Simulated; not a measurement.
Consider the silylene formation by 1,1-elimination: `C[SiH2]C1=C(F)C1` → `CC1=C(F)C1` + `[SiH2]`.

Calculated with an electronic-structure code (gas phase, PBE0-D4/def2-TZVP geometries, no zero-point term in ΔE). CCSD(T)/CBS adds triple-zeta CCSD(T) − MP2 to the extrapolated MP2 energy (def2 sets, frozen cores). This one scheme is used for every species. DFT in def2-TZVPP. One conformer a species, not always the lowest.

```tsv
species	BHLYP energy (Eh)
`C[SiH2]C1=C(F)C1`	-545.85910
`CC1=C(F)C1`	-255.13636
`[SiH2]`	-290.61569
```

(1) Work out ΔE.

Largest T1 diagnostic among the species: 0.014.

Answers

(1) ΔE = (-255.13636) + (-290.61569) − (-545.85910) = 0.10705 Eh = +67.2 kcal/mol. CCSD(T)/CBS gives +69.4 kcal/mol.

From BLYP to BHLYP (50 % exact exchange), in def2-TZVPP and without D4, ΔE moves by +5.8 kcal/mol. The D4 term adds +3.1 kcal/mol with B3LYP and +1.7 kcal/mol with PBE0; it sums over pairs of atoms, weighted by their polarisabilities, and B3LYP, whose exchange is more repulsive, gets the larger term.

B3LYP here is the variant with VWN-RPA as its local correlation; programs differ in this.

Wall-clock times of runs on species here (3 to 13 atoms): PBE0-D4/def2-TZVPP single point (3 runs), 0.25 to 4 s each; PBE0-D4/def2-TZVP vibrational analysis (3 runs), 0.9 s to 4 min each. They ran on 2 to 4 threads of Arm Neoverse V1 or Arm Neoverse V2 (where recorded). Some hosts were shared, so the times are rough. The program was a development build.
